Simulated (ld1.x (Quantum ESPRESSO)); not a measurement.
# radon (Rn): TM pseudisation with PW91, fully relativistic reference atom.

ld1.x (Quantum ESPRESSO) 7.5 input, shortened:

```
&input
   title='Rn', zed=86., rel=2, dft='PW91', iswitch=3,
   config='[Xe] 4f14 5d10 6s2 6p6', rel_dist='average'
 /
 &inputp
   pseudotype=2, tm=.true., lloc=0,
   nlcc=.false.
 /
3
5P  2  1   6.00   0.00  1.40  1.40  0.0
5D  3  2  10.00   0.00  1.80  1.80  0.0
6S  1  0   2.00   0.00  1.40  1.40  0.0
 &test
   configts(1)='5p6 5d10 6s2 6p6'
 /
```

Open shells are filled in proportion to 2j + 1 (rel_dist='average').

Occupied shells without a wave of their own: 6p. They enter only through the test configuration that unscreens the potential.

All-electron outer shells of the reference configuration (PW91, scalar-relativistic, ld1.x):

| shell | level (eV) | outermost node (bohr) | outermost maximum (bohr) |
| --- | --- | --- | --- |
| 4f | -216.77 | – | 0.32 |
| 5s | -201.74 | 0.42 | 0.72 |
| 5p | -127.84 | 0.45 | 0.81 |
| 5d | -46.31 | 0.48 | 0.94 |
| 6s | -21.96 | 0.90 | 1.64 |
| 6p | -7.77 | 1.04 | 2.06 |

(1) Estimate the cutoffs (Ry, on a coarse ladder) from which the occupation-weighted sum of valence levels, in a spherical-Bessel basis at the reference potential, stays within 10 and 1 mRy of its value at 400 Ry.

(2) What does a ghost test show?

(3) Tests: 5p6 5d10 6s2 6p5; 5p6 5d10 6s2 6p4; 5p6 5d10 6s2 6p3; 5p6 5d9 6s2 6p6; 5p5 5d10 6s2 6p6; 5p6 5d10 6s2 6p5.5; 5p6 5d10 6s2 6p2. Which has the largest error in its energy relative to the reference configuration, and how large is it?

Results:

(1) 100 Ry and 180 Ry.

(2) No extra level below or beside the all-electron valence levels (p1/2, p3/2, d3/2, d5/2, s, f tested).

(3) 5p6 5d10 6s2 6p2, with +18862 meV (all-electron minus pseudo) on +102.90 eV.

Timing: the calculation behind this took 12 s of wall time on one thread (processor not recorded).
